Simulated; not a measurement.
Reactions of CH₁₀AlBSi₂ (`[SiH3]C[BH][AlH][SiH3]`).

Isolated molecules relaxed with PBE0-D4/def2-TZVP; ΔE leaves out vibrations. CCSD(T)/CBS is the MP2 limit (def2-TZVPP, def2-QZVPP) plus CCSD(T) − MP2 in def2-TZVPP, frozen cores. This one scheme is used for every species, atoms too. For atomizations the MP2-based limit and the directly extrapolated one differ by several kJ/mol either way, and by 10 to 25 for some Ge, Se and Sn compounds, so smaller differences from it don't rank the levels. Functionals use def2-TZVPP. Open shells (•) are unrestricted, without spin–orbit coupling. Spin–orbit coupling would lower the free atoms: a little for Al, B, C, Si. For As, Ga outer-core shells are correlated without core-valence functions, so the limit isn't a true one: a few kJ/mol of doubt a bond, and 10 to 20 or more in all where bonds break to atoms. Scalar relativity is left out up to krypton. Each species was taken in one conformer, which may not be the lowest. Close contacts that the SMILES don't draw, and that count in the energies: H···Al 2.01 Å in `[AlH2][S][AlH][SiH3]`.

```tsv
reaction	ωB97X-V (kcal/mol)	PBE0-D4 (kcal/mol)	MP2/CBS(def2) (kcal/mol)	PBE-D4 (kcal/mol)	CCSD(T)/CBS(def2) (kcal/mol)
`[SiH3]C[BH][AlH][SiH3]` + H₂ → `[BH2][AlH][SiH3]` + `C[SiH3]`	-0.9	1.8	2.2	3.5	0.5
`[SiH3]C[BH][AlH][SiH3]` + CH₄ → `[CH3][AlH][SiH3]` + `BC[SiH3]`	-4.9	-2.4	-5.9	-1.2	-4.5
`[SiH3]C[BH][AlH][SiH3]` + `C=N` → `C=NBC[SiH3]` + `[AlH2][SiH3]`	-31.4	-31.0	-32.4	-31.5	-30.5
`[SiH3]C[BH][AlH][SiH3]` → Al• + B• + C• + 10 H• + 2 Si•	1118.0	1104.8	1103.9	1106.9	1108.6
`[SiH3]C[BH][AlH][SiH3]` + `O[SiH3]` → `[SiH3][O][AlH][SiH3]` + `BC[SiH3]`	-45.8	-41.6	-47.8	-39.5	-45.8
`[SiH3]C[BH][AlH][SiH3]` + `[AsH3]` → `[SiH3]CB[AsH2]` + `[AlH2][SiH3]`	-11.4	-10.0	-14.2	-8.9	-12.0
`[SiH3]C[BH][AlH][SiH3]` + `[AlH2][SH]` → `[AlH2][S][AlH][SiH3]` + `BC[SiH3]`	-37.3	-37.4	-41.3	-35.8	-38.3
`[SiH3]C[BH][AlH][SiH3]` + H₂S → `[SiH3]CBS` + `[AlH2][SiH3]`	-28.8	-27.3	-30.4	-26.6	-28.3
`[SiH3]C[BH][AlH][SiH3]` + CH₃NH₂ → `C[NH][AlH][SiH3]` + `BC[SiH3]`	-30.6	-27.4	-32.8	-26.6	-30.7
`[SiH3]C[BH][AlH][SiH3]` + `[CH3][GaH2]` → `[SiH3]C[CH2][GaH2]` + `[BH2][AlH][SiH3]`	18.4	19.9	18.9	20.4	18.1
```

Largest T1 diagnostic: 0.018, for Al•.

Wall times of runs on species here (2 to 15 atoms): PBE-D4/def2-TZVPP single point (22 runs), 0.1 to 6 s each; wB97X-V/def2-TZVPP single point (22 runs), 0.15 to 20 s each; MP2/def2-QZVPP single point (14 runs), 4.3 to 48 s each; PBE0-D4/def2-TZVP vibrational analysis (21 runs), 0.15 s to 4.4 min each. They ran on 2 to 4 threads of various AMD EPYC, Arm Neoverse and Intel Xeon processors (where recorded). Some hosts were shared, and the program was a development build.
